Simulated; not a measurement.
Results at the PBE0-D4/def2-TZVP geometry: LUMO energy (ωB97M-V/def2-TZVPP) 0.47 eV; HOMO–LUMO gap (ωB97M-V/def2-TZVPP) 10.47 eV; LUMO energy (B3LYP/def2-TZVPP) -1.57 eV.

Each molecule was computed in one conformer, which needn't be the lowest.

**Question.** Which molecule gave them?
A. `[SiH3]CC([SiH3])Cl`
B. `[SiH3]B[CH2][SnH3]`
C. `FCSS`
D. `B/C=C/CO`

**Answer.** B. The others give `[SiH3]CC([SiH3])Cl`: 1.60, 11.91, -0.37; `FCSS`: 1.24, 10.92, -1.10; `B/C=C/CO`: -0.12, 10.26, -2.31.

B3LYP here is the variant with VWN-RPA as its local correlation; programs differ in this.

Wall-clock times of runs on species here: PBE0-D4/def2-TZVP vibrational analysis (3 runs), 75 s to 3.9 min each. They ran on 2 to 4 threads of Arm Neoverse V2 (where recorded). Some shared hosts; development build.
